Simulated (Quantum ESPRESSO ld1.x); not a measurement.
Values are calculated unless marked as measured or tabulated.
Problem. The aim is neutral radon in [Rn]. What will ld1.x (Quantum ESPRESSO 7.5) do with this input?

```
 &input
    zed=86.0,
    iswitch=1,
    rel=2,
    lsd=1,
    dft='SLA-VWN',
    config='[Rn]',
    verbosity='high',
    prefix='ld1',
    max_out_wfc=37,
    file_charge='ld1.rho',
 /
```

Solution. Refused. The program stops in ld1_readin with "local spin density and spin-orbit not allowed": spin polarisation goes with rel = 0 or 1 alone.

Output (excerpt):

```
     Program LD1 v.7.5 starts

 %%%%%%%%%%%%%%%%%%%%%%%%%%%%%%%%%%%%%%%%%%%%%%%%%%%%%%%%%%%%%%%%%%%%%%%%%%%%%%
     Error in routine ld1_readin (1):
     local spin density and spin-orbit not allowed
 %%%%%%%%%%%%%%%%%%%%%%%%%%%%%%%%%%%%%%%%%%%%%%%%%%%%%%%%%%%%%%%%%%%%%%%%%%%%%%

     stopping ...
```

Run on one thread of a shared host, so times are rough (Intel(R) Xeon(R) Processor @ 2.60GHz): 0.51 s of CPU time, 0.56 s wall.
